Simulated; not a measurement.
Species: Rg I. Configuration: [Rn] 5f14 6d9.5 7s1 6f0.5 (fractional occupations, a model configuration). All-electron calculation, scalar-relativistic Kohn-Sham, LDA (Slater exchange, Perdew-Wang correlation), spin-polarised, spherical densities, point nucleus; open shells are filled with parallel spins first (spin-orbit coupling, left out, can overturn this in heavy ions). Program: a radial shooting solver on a logarithmic mesh with Libxc functionals.

Radial electron density D(r) = 4 pi r^2 rho(r):

```
   r/bohr * D(r) (the largest magnitude, 224, reaches the edge; | marks zero)
0.0005464 |        *
0.0008021 |            *
 0.001178 |                  *
 0.001729 |                         *
 0.002518 |                                 *
 0.003697 |                                        *
 0.005428 |                                          *
 0.007969 |                                       *
   0.0117 |                                   *
  0.01718 |                                       *
  0.02522 |                                                     *
  0.03702 |                                                      *
  0.05392 |                                            *
  0.07917 |                                                     *
   0.1162 |                                                *
   0.1706 |                                      *
   0.2505 |                                       *
   0.3678 |                  *
     0.54 |                 *
   0.7928 |         *
    1.155 |    *
    1.695 | *
    2.489 |*
    3.654 *
    5.364 *
    7.876 *
    11.56 *
    16.98 *
    24.72 *
     36.3 *
    53.29 *
```

D(r) has 6 maxima, at r = 0.00530, 0.0313, 0.0914, 0.215, 0.498, 25.5 bohr, and minima at 0.0124, 0.0561, 0.156, 0.415 bohr, inside which lie 1.78, 10.54, 30.22, 62.98 electrons.

The run behind this took 0.52 s (wall time) on one thread (processor not recorded).
